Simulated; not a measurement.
A structure relaxed at PBE-D4/def2-SVP, charge 0, singlet:

```xyz
22

Be    0.7581    0.9137   -0.9741
Be    0.0686    0.5327    1.1559
C     1.0605    0.3417   -2.5622
C     0.7505   -1.1678   -2.6919
C    -0.5398   -0.4469    2.4220
C    -2.0625   -0.6597    2.4710
N     1.6372    0.7752    0.4991
N    -0.6758    1.3726   -0.1451
H     0.4560    0.8987   -3.3155
H     2.1217    0.5162   -2.8569
H     1.3624   -1.7805   -1.9933
H    -0.3125   -1.3968   -2.4567
H     0.9389   -1.5752   -3.7106
H     2.0489    1.6750    0.7944
H     2.3883    0.0837    0.6136
H    -0.1953   -0.0096    3.3923
H    -0.0228   -1.4371    2.3988
H    -2.4375   -1.1590    1.5509
H    -2.6120    0.3040    2.5468
H    -2.4024   -1.2848    3.3268
H    -1.6087    1.1136   -0.4889
H    -0.7220    2.3903    0.0237
```

(1) Give its formula, name or SMILES.

(2) Summarise the bond lengths by kind (pairs closer than 1.2 times the sum of covalent radii, bridged metal pairs left out).

Answers

(1) (EtBe-mu-NH2)2 (C₄H₁₄Be₂N₂).

(2) 4 × Be–N 1.72 Å; 2 × Be–C 1.71 Å; 2 × C–C 1.54 to 1.55 Å; 10 × C–H 1.11 to 1.12 Å; 4 × H–N 1.03 Å.

Time and hardware: the PBE-D4/def2-SVP relaxation behind this (22 atoms in its input) needed 26 s on 4 threads of Arm Neoverse V1. Command: `dft run in.yaml --threads 4 --pin off --events-out ev --progress --plain --max-ram 4787MiB`. The host was shared, and the program was a development build.
